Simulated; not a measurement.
C2H3AuClN⁺, that is Au(NCMe)Cl with one electron fewer. The state is a doublet with charge 1. Geometry PBE0-D4/def2-SVP, that of the neutral singlet; atoms count from 1.

```
atom    x (Å)    y (Å)    z (Å)
 Au1   2.5764   0.7123  -0.8011
  N2   0.7500   0.2003  -0.2232
  C3  -0.3165  -0.0919   0.1039
  C4  -1.6538  -0.4582   0.5156
  H5  -2.3072  -0.5418  -0.3651
  H6  -2.0605   0.3076   1.1920
  H7  -1.6333  -1.4248   1.0396
 Cl8   4.6450   1.2964  -1.4616
```

In the def2 sets Au takes a core potential; there is no spin–orbit coupling.

Problem. Estimate the Mulliken populations from the PBE0/def2-TZVP orbitals of the program.

Solution. 
```tsv
atom	charge (e)	spin (α − β)	d electrons
Au1	0.56	0.24	9.39
N2	-0.13	-0.01	–
C3	0.05	0.04	–
C4	-0.23	0.00	–
H5	0.22	0.00	–
H6	0.21	0.00	–
H7	0.21	0.00	–
Cl8	0.11	0.73	–
```
Mulliken values and Mayer orders depend strongly on the basis.

Problem. Where does the spin sit?

Solution. Summed by element: Au 0.24, N -0.01, C 0.04, H 0.01, Cl 0.73, of 1 unpaired in all. Largest on single atoms: Cl8 0.73, Au1 0.24, C3 0.04.

Problem. And the Mayer bond orders between bonded heavy atoms (over 0.3)?

Solution. Au1–N2 0.62 (1.98 Å); Au1–Cl8 1.08 (2.25 Å); N2–C3 2.61 (1.15 Å); C3–C4 1.01 (1.45 Å).
